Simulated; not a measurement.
Species: the lutetium ion Lu4+. Configuration: [Xe] 4f13. Calculated with a radial shooting solver on a logarithmic mesh with Libxc functionals: scalar-relativistic Kohn-Sham, PBEsol, spin-polarised, spherical densities, point nucleus; open shells are filled with parallel spins first (spin-orbit coupling, left out, can overturn this in heavy ions).

Unscreened Slater integrals over Kohn-Sham orbitals (hartree). They are taken over the spin-up orbitals.

integral,value
"F0(4f,4f)",1.3614
"F2(4f,4f)",0.64728
"F4(4f,4f)",0.40610
"F6(4f,4f)",0.29215
"F0(4f,5p)",0.82473
"F2(4f,5p)",0.27336
"G2(4f,5p)",0.13197
"G4(4f,5p)",0.10396
"F0(4f,5s)",0.92578
"G3(4f,5s)",0.15940
"F0(5p,5p)",0.68159
"F2(5p,5p)",0.36907
"F0(5p,5s)",0.72756
"G1(5p,5s)",0.48703
"F0(5s,5s)",0.78760

Derived for the open shells (J is the average intra-shell exchange parameter used in DFT+U). 4f: F4/F2 = 0.627, F6/F2 = 0.451, J = (286 F2 + 195 F4 + 250 F6)/6435 = 0.05242 hartree.

Cost: the run behind this took 0.28 s of wall time on one thread (processor not recorded).
